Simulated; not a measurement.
Results at the PBE0-D4/def2-TZVP geometry: LUMO energy (PBE/def2-TZVPP) -2.11 eV; size of the dipole moment (PBE/def2-TZVPP) 2.59 D; HOMO energy (ωB97M-V/def2-TZVPP) -10.12 eV.

Each molecule was computed in one conformer, which needn't be the lowest.

Q: Which molecule gave them?
A. `C[CH2][AlH][SiH3]`
B. `C=N[CH](F)[GeH3]`
C. `C[N](C)[Ge][F]`
D. `C=C[NH][GeH2][F]`

A: B. The others give `C[CH2][AlH][SiH3]`: -2.50, 1.13, -9.23; `C=C[NH][GeH2][F]`: -0.63, 1.93, -8.53; `C[N](C)[Ge][F]`: -2.16, 2.62, -9.20.

Wall time of a run on species here: PBE0-D4/def2-TZVP vibrational analysis, 1.9 min. It ran on 4 threads of Intel Xeon 6975P-C. Shared host; development build.
